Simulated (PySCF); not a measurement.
Isomers of C5H10N2OSi, from PBE0-D3(BJ)/def2-SVP geometry optimisation, gas phase in PySCF 2.14.0. One conformer each, no zero-point energy, no frequencies.

Question: Which is lower in electronic energy at this level?
A. `[CH3:1][O:2][CH2:3][c:4]1[cH:5][n:6][cH:7][n:8]1[SiH3:9]` with C1–O2–C3–C4 73°, O2–C3–C4–C5 -138°: A = 1896, B = 1310, C = 899.2 MHz, dipole 2.79 D
B. `[CH:1]#[C:2][Si:3]1([O:4][CH3:5])[NH:6][CH2:7][CH2:8][NH:9]1` with C2–Si3–O4–C5 32°, C2–Si3–N6–C7 -131°, Si3–N6–C7–C8 30°, N6–C7–C8–N9 -37°, C7–C8–N9–Si3 29°: A = 2027, B = 1090, C = 894.9 MHz, dipole 0.81 D

Answer: B. That is `C#C[Si]1(OC)NCCN1`, 9.9 kcal/mol below the other.

| SMILES | mapped SMILES | E (Eh) | relative (kcal/mol) | relative (kJ/mol) | dipole (D) |
| --- | --- | --- | --- | --- | --- |
| C#C[Si]1(OC)NCCN1 | [CH:1]#[C:2][Si:3]1([O:4][CH3:5])[NH:6][CH2:7][CH2:8][NH:9]1 | -669.87015 | 0.0 | 0.0 | 0.81 |
| COCc1cncn1[SiH3] | [CH3:1][O:2][CH2:3][c:4]1[cH:5][n:6][cH:7][n:8]1[SiH3:9] | -669.85437 | 9.9 | 41.4 | 2.79 |

As drawn, the lower has a C≡C bond, an N–H bond and an Si–O bond, which the higher lacks; the higher has an aromatic ring, which the lower lacks.

Of two timed runs behind this (PBE0-D3(BJ)/def2-SVP geometry optimisation; inputs of 19 atoms), the shorter needed 3.3 min of wall time and the longer 5.3 min, on one thread of Arm Neoverse N1 or Intel Xeon at 2.5 GHz. The hosts were shared with other jobs, which can slow a run.
